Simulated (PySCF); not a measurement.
C3H10AlNO (SMILES C[N](C)[Al]([CH3])[OH]), singlet, at a GFN2-xTB geometry (such geometries of metal compounds can be far from the true shape); PBE0/6-31G, C-PCM(dichloromethane) in PySCF.

Here is a job for PySCF.
```python
from pyscf import gto, scf, dft, solvent

mol = gto.M(
    atom='''
Al   -0.40220870   -0.07285684   -0.66861242
C    -0.67134537   -1.94115625   -1.30853071
H     0.27155226   -2.45511368   -1.49834790
H    -1.23868495   -1.93640319   -2.24027232
H    -1.22035793   -2.55117860   -0.59041046
O    -1.00349172    1.19618922   -1.52236007
H    -1.32558751    1.96442314   -1.97033990
N     0.51025538    0.23300884    0.86309821
C     1.06272941   -0.84340888    1.65702477
C     0.77948253    1.53218866    1.44294909
H     2.15278426   -0.75215848    1.74923235
H     0.63978434   -0.84958138    2.67000445
H     0.83264003   -1.79473628    1.17828927
H     0.34521195    1.61770235    2.44771641
H     1.85882876    1.71516497    1.52656889
H     0.34348868    2.30270337    0.80805487
''',
    basis='6-31g',
    verbose=4,
)

mf = dft.RKS(mol)
mf.xc = 'pbe0'
mf = mf.PCM()
mf.with_solvent.method = 'C-PCM'
mf.with_solvent.eps = 8.93
mf.kernel()
```

The log (banner, timings and long lists left out):

```
PySCF version 2.14.0

[INPUT] verbose = 4
[INPUT] num. atoms = 16
[INPUT] num. electrons = 56
[INPUT] charge = 0
[INPUT] spin (= nelec alpha-beta = 2S) = 0
[INPUT] symmetry False subgroup None
[INPUT] Mole.unit = angstrom
[INPUT] Symbol           X                Y                Z      unit          X                Y                Z       unit  Magmom
[INPUT]  1 Al    -0.402208700000  -0.072856840000  -0.668612420000 AA   -0.760064287917  -0.137679473901  -1.263494357283 Bohr   0.0
[INPUT]  2 C     -0.671345370000  -1.941156250000  -1.308530710000 AA   -1.268658884295  -3.668253677488  -2.472764667483 Bohr   0.0
[INPUT]  3 H      0.271552260000  -2.455113680000  -1.498347900000 AA    0.513159399907  -4.639492459873  -2.831467170317 Bohr   0.0
[INPUT]  4 H     -1.238684950000  -1.936403190000  -2.240272320000 AA   -2.340775310121  -3.659271695834  -4.233501129244 Bohr   0.0
[INPUT]  5 H     -1.220357930000  -2.551178600000  -0.590410460000 AA   -2.306142261641  -4.821028848851  -1.115714070478 Bohr   0.0
[INPUT]  6 O     -1.003491720000   1.196189220000  -1.522360070000 AA   -1.896324519069   2.260470018957  -2.876843595274 Bohr   0.0
[INPUT]  7 H     -1.325587510000   1.964423140000  -1.970339900000 AA   -2.504997348044   3.712221727358  -3.723402783303 Bohr   0.0
[INPUT]  8 N      0.510255380000   0.233008840000   0.863098210000 AA    0.964242921786   0.440322892203   1.631019235502 Bohr   0.0
[INPUT]  9 C      1.062729410000  -0.843408880000   1.657024770000 AA    2.008267529421  -1.593811794226   3.131322996920 Bohr   0.0
[INPUT] 10 C      0.779482530000   1.532188660000   1.442949090000 AA    1.473008500583   2.895416938564   2.726778591790 Bohr   0.0
[INPUT] 11 H      2.152784260000  -0.752158480000   1.749232350000 AA    4.068172656674  -1.421373529469   3.305570069729 Bohr   0.0
[INPUT] 12 H      0.639784340000  -0.849581380000   2.670004450000 AA    1.209017181386  -1.605476128730   5.045577161870 Bohr   0.0
[INPUT] 13 H      0.832640030000  -1.794736280000   1.178289270000 AA    1.573461617050  -3.391560035021   2.226644015814 Bohr   0.0
[INPUT] 14 H      0.345211950000   1.617702350000   2.447716410000 AA    0.652356040427   3.057014392565   4.625513645504 Bohr   0.0
[INPUT] 15 H      1.858828760000   1.715164970000   1.526568890000 AA    3.512677268865   3.241192051748   2.884797112381 Bohr   0.0
[INPUT] 16 H      0.343488680000   2.302703370000   0.808054870000 AA    0.649099532088   4.351478715413   1.527002397921 Bohr   0.0

nuclear repulsion = 298.012201414319
number of shells = 52
number of NR pGTOs = 196
number of NR cGTOs = 78
basis = 6-31g
ecp = {}

******** <class 'pyscf.solvent._attach_solvent.PCMRKS'> ********
method = PCMRKS
initial guess = minao
damping factor = 0
level_shift factor = 0
DIIS = <class 'pyscf.scf.diis.CDIIS'>
diis_start_cycle = 1
diis_space = 8
diis_damp = 0
SCF conv_tol = 1e-09
SCF conv_tol_grad = None
SCF max_cycles = 50
direct_scf = True
direct_scf_tol = 1e-13
XC library pyscf.dft.libxc version 7.1.2
    S. Lehtola, C. Steigemann, M. J. T. Oliveira, and M. A. L. Marques,  SoftwareX 7, 1–5 (2018)
XC functionals = pbe0
    C. Adamo and V. Barone,  J. Chem. Phys. 110, 6158 (1999)
    M. Ernzerhof and G. E. Scuseria,  J. Chem. Phys. 110, 5029 (1999)
radial grids:
    Treutler-Ahlrichs [JCP 102, 346 (1995); DOI:10.1063/1.469408] (M4) radial grids

becke partition: Becke, JCP 88, 2547 (1988); DOI:10.1063/1.454033
pruning grids: <function nwchem_prune>
grids dens level: 3
symmetrized grids: False
atomic radii adjust function: <function treutler_atomic_radii_adjust>
small_rho_cutoff = 0
******** <class 'pyscf.solvent.pcm.PCM'> (In testing) ********

WARN: PCM is an experimental feature. It is still in testing.
Features and APIs may be changed in the future.

lebedev_order = 29 (302 grids per sphere)
eps = 8.93
frozen = False
Set gradient conv threshold to 3.16228e-05
Initial guess from minao.
tot grids = 187600
PCM E_diel = -0.000629218898605443
Solvent Energy = -0.000629218898605443
init E= -492.606941185771
  HOMO = -0.252101258848234  LUMO = -0.0478698215650961  gap/eV = 5.55742
PCM E_diel = -0.00993777765933162
Solvent Energy = -0.00993777765933162
cycle= 1 E= -492.163182304639  delta_E= 0.444  |g|= 0.86  |ddm|= 3.42
  HOMO = -0.123865645538314  LUMO = 0.0629996078365589  gap/eV = 5.08486
PCM E_diel = -0.0050625217105634
Solvent Energy = -0.0050625217105634
cycle= 2 E= -491.978928109995  delta_E= 0.184  |g|= 1.28  |ddm|= 1.59
  HOMO = -0.20328365345382  LUMO = 0.0277018002827687  gap/eV = 6.28543
PCM E_diel = -0.00639654964613773
Solvent Energy = -0.00639654964613773
cycle= 3 E= -492.312310460413  delta_E= -0.333  |g|= 0.123  |ddm|= 1.03
  HOMO = -0.214209896393928  LUMO = 0.0261476929595961  gap/eV = 6.54046
PCM E_diel = -0.00653784523511971
Solvent Energy = -0.00653784523511971
cycle= 4 E= -492.315423467139  delta_E= -0.00311  |g|= 0.0447  |ddm|= 0.136
  HOMO = -0.208630494224793  LUMO = 0.0281438202402096  gap/eV = 6.44296
PCM E_diel = -0.00641488693697623
Solvent Energy = -0.00641488693697623
cycle= 5 E= -492.315880213409  delta_E= -0.000457  |g|= 0.0133  |ddm|= 0.0425
  HOMO = -0.21001007489547  LUMO = 0.0282285914134008  gap/eV = 6.48280
PCM E_diel = -0.00642751990090744
Solvent Energy = -0.00642751990090744
cycle= 6 E= -492.315919349662  delta_E= -3.91e-05  |g|= 0.00163  |ddm|= 0.0116
  HOMO = -0.209728028542354  LUMO = 0.0282590657962285  gap/eV = 6.47596
PCM E_diel = -0.00642219972947434
Solvent Energy = -0.00642219972947434
cycle= 7 E= -492.315919914701  delta_E= -5.65e-07  |g|= 0.000644  |ddm|= 0.00216
  HOMO = -0.209773728149299  LUMO = 0.0282615064028577  gap/eV = 6.47727
PCM E_diel = -0.00642349269273422
Solvent Energy = -0.00642349269273422
cycle= 8 E= -492.315920028085  delta_E= -1.13e-07  |g|= 5.01e-05  |ddm|= 0.000612
  HOMO = -0.209777519005567  LUMO = 0.0282561809469404  gap/eV = 6.47723
PCM E_diel = -0.00642350356563674
Solvent Energy = -0.00642350356563674
cycle= 9 E= -492.315920029041  delta_E= -9.56e-10  |g|= 1.11e-05  |ddm|= 0.000116
  HOMO = -0.209778094323432  LUMO = 0.0282578730887284  gap/eV = 6.47729
PCM E_diel = -0.00642349692475585
Solvent Energy = -0.00642349692475585
Extra cycle  E= -492.315920029042  delta_E= -1.36e-12  |g|= 1.28e-05  |ddm|= 2.77e-05
converged SCF energy = -492.315920029042
```
